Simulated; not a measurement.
The numbers below are computed, except where a source is named.
Ac IV, 86 electrons, occupied as [Xe] 4f14 5d9 6s2 6p6 6d1 (not the ground configuration). Level of theory: scalar-relativistic Kohn-Sham, r2SCAN, spin-polarised, spherical densities, finite nucleus; open shells are filled with parallel spins first (spin-orbit coupling, left out, can overturn this in heavy ions); meta-GGA in the generalised Kohn-Sham scheme; Fermi nuclear charge, rms radius 5.6697 fm (a radial shooting solver on a logarithmic mesh with Libxc functionals).

X-ray form factor f0, the Fourier transform of the density (f0(0) = 86):

| sin(theta)/lambda (1/angstrom) | f0 (electrons) |
|---|---|
| 0.05 | 84.984 |
| 0.1 | 82.213 |
| 0.15 | 78.345 |
| 0.2 | 74.072 |
| 0.25 | 69.880 |
| 0.3 | 66.006 |
| 0.4 | 59.318 |
| 0.5 | 53.651 |
| 0.6 | 48.629 |
| 0.8 | 40.235 |
| 1 | 33.840 |
| 1.25 | 27.711 |
| 1.5 | 22.928 |
| 2 | 16.782 |

Timing: the calculation behind this took 0.24 s (wall time) on one thread (processor not recorded).
